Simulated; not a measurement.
Cm LVIII, 39 electrons, occupied as [Kr] 4d3 (the NIST ground configuration). Calculated with a radial shooting solver on a logarithmic mesh with Libxc functionals: Dirac Kohn-Sham, PBE, spin-unpolarised, spherical densities, point nucleus; open shells are shared between the two j in proportion to 2j + 1.

Normalised radial functions P(r) = r R(r) (large component), r in bohr:

```
   r/bohr * 4s1/2, o 4p3/2, + 5s1/2 (the largest magnitude, 2.28, reaches the edge; | marks zero, & curves that meet)
 0.001831                             o   + *
 0.002081                             o   + *
 0.002365                             o   +  *
 0.002666                             |o   + *
  0.00303                             |o   + *
 0.003444                             |o   +  *
 0.003914                             |o   +  *
 0.004413                             |o   +  *
 0.005016                             | o  +  *
 0.005701                             | o  +  *
 0.006479                             | o  + *
 0.007306                             |  o+  *
 0.008303                             |   & *
 0.009437                             |  +o*
  0.01073                             | + *o
  0.01209                             | &   o
  0.01374                             +*     o
  0.01562                            &|       o
  0.01761                         * + |        o
  0.02002                       * +   |         o
  0.02275                     *  +    |          o
  0.02586                   *  +      |           o
  0.02916                  *   +      |           o
  0.03314                 *   +       |          o
  0.03766                  *   +      |         o
   0.0428                   *   +     |        o
  0.04826                      *  +   |     o
  0.05485                          *+ |  o
  0.06234                           o | &
  0.07029                       o     |    + *
  0.07989                   o         |       +   *
   0.0908               o             |         +    *
   0.1032             o               |          +     *
   0.1164             o               |        +      *
   0.1322                o            |    +     *
   0.1503                     o      +|   *
   0.1708                      + *    o
   0.1926               * +           |       o
   0.2189       *       +             |               o
   0.2488   *            +            |                      o
   0.2828  *                   +      |                         o
   0.3188     *                       |+                       o
   0.3624          *                  |         +           o
   0.4118                *            |               o +
   0.4643                     *       |          o          +
   0.5278                         *   |     o              +
   0.5998                           * |  o             +
   0.6817                            *|o         +
   0.7686                             &      +
   0.8736                             &  +
   0.9929                             &+
    1.128                             &
    1.272                             &
    1.446                             &
```

4s1/2: eigenvalue -4352.9 eV, 3 radial nodes at r = 0.0143, 0.0598, 0.159 bohr, <r> = 0.275 bohr, 90 % of the charge inside 0.390 bohr. 4p3/2: eigenvalue -3808.2 eV, 2 radial nodes at r = 0.0596, 0.171 bohr, <r> = 0.297 bohr, 90 % of the charge inside 0.424 bohr. 5s1/2 (empty): eigenvalue -2505.1 eV, 4 radial nodes at r = 0.0142, 0.0586, 0.149, 0.315 bohr, <r> = 0.470 bohr, 90 % of the charge inside 0.653 bohr.

Time and hardware: the run behind this took 0.09 s of wall time on one thread (processor not recorded).
